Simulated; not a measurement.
B(OEt)3 (C₆H₁₅BO₃), relaxed as a singlet with RKS PBE-D4/def2-SVP, starting from the GFN2-xTB geometry. Force threshold 0.03 eV/Å.

Start:

```xyz
25

B     0.3672   -0.6521    0.1439
O     0.3666    0.5916   -0.4347
C    -0.6364    1.2214   -1.1970
C    -0.8112    0.5677   -2.5647
H    -1.5916    1.2361   -0.6577
H    -0.3006    2.2580   -1.3233
H    -1.5766    1.0917   -3.1321
H     0.1262    0.6041   -3.1144
H    -1.0989   -0.4754   -2.4517
O    -0.6502   -1.5238    0.3847
C    -2.0392   -1.2940    0.4076
C    -2.4606   -0.4464    1.6042
H    -2.3812   -0.8285   -0.5252
H    -2.4973   -2.2869    0.4807
H    -3.5403   -0.3211    1.6111
H    -2.1525   -0.9333    2.5254
H    -1.9870    0.5323    1.5626
O     1.5733   -1.1446    0.5447
C     2.7869   -0.4536    0.3276
C     2.9944    0.6723    1.3348
H     3.5778   -1.2043    0.4289
H     2.8057   -0.0442   -0.6892
H     3.9659    1.1341    1.1790
H     2.2164    1.4194    1.2081
H     2.9434    0.2795    2.3468
```

(1) Estimate the energy that the relaxation releases and the steps that it takes.

(2) Does the start keep its bonding?

(3) Predict the relaxed structure.

Answers

(1) 14.5 kJ/mol, in 8 steps; 21 s on 2 threads of AMD EPYC 7R13 on a shared host and a share (18 GiB) of an NVIDIA H100 80GB HBM3. No frequencies were taken in this run, so the end may be a saddle point.

(2) By distances, no bond broke or formed. The bond that changes most is C20–H23, from 1.09 to 1.11 Å (atoms count from 1).

(3) 
Cartesian coordinates in Å:
```
B 0.352 -0.661 0.097
O 0.289 0.639 -0.375
C -0.705 1.194 -1.222
C -0.795 0.474 -2.562
H -1.699 1.209 -0.718
H -0.422 2.256 -1.381
H -1.542 0.962 -3.221
H 0.185 0.488 -3.079
H -1.095 -0.587 -2.430
O -0.683 -1.560 0.228
C -2.058 -1.251 0.372
C -2.343 -0.395 1.601
H -2.462 -0.762 -0.546
H -2.589 -2.223 0.460
H -3.433 -0.220 1.713
H -1.975 -0.897 2.519
H -1.842 0.593 1.530
O 1.580 -1.141 0.484
C 2.766 -0.374 0.300
C 2.992 0.606 1.445
H 3.605 -1.101 0.241
H 2.724 0.177 -0.667
H 3.959 1.134 1.320
H 2.184 1.365 1.473
H 3.009 0.074 2.419
```
Bond lengths: 3 × C–O 1.42 Å; 3 × B–O 1.37 to 1.38 Å; 3 × C–C 1.52 Å; 15 × C–H 1.11 to 1.12 Å.
